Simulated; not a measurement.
Program: an electronic-structure code. Geometries: PBE0-D4/def2-TZVP. ΔE: electronic, gas phase. CCSD(T)/CBS is the MP2 limit (def2-TZVPP, def2-QZVPP) plus CCSD(T) − MP2 in def2-TZVPP, frozen cores. This one scheme is used for every species. One conformer a species, not always the lowest.

`BO[SiH2]SC` + H₂ → `CS[SiH3]` + `BO`  (hydrogenolysis of the Si–O bond)

```csv
species,CCSD(T)/CBS(def2) energy (Eh)
`BO[SiH2]SC`,-829.18618
H₂,-1.17544
`CS[SiH3]`,-728.52947
`BO`,-101.80414
```

**Question.** Work out ΔE.

**Answer.** ΔE = (-728.52947) + (-101.80414) − (-829.18618) − (-1.17544) = 0.02801 Eh = +73.5 kJ/mol.

Largest T1 diagnostic among the species: 0.014.

In def2-TZVPP, CCSD(T) changes the Hartree–Fock value by +7.5 kJ/mol (the triples alone add +2.8 kJ/mol) and MP2 changes it by +14.6 kJ/mol. The D4 term adds +11.2 kJ/mol with B3LYP and +6.4 kJ/mol with PBE0; it sums over pairs of atoms, weighted by their polarisabilities, and B3LYP, whose exchange is more repulsive, gets the larger term.

B3LYP here is the variant with VWN-RPA as its local correlation; programs differ in this.

Wall-clock times of runs on species here (2 to 12 atoms): PBE0-D4/def2-TZVPP single point (4 runs), 0.05 to 6 s each on 2 to 4 threads; MP2/def2-QZVPP single point (2 runs), 6.5 to 47 s each on 4 threads. They ran on Arm Neoverse N1 or Arm Neoverse V2 (where recorded). Some hosts were shared with other jobs. The program was a development build.
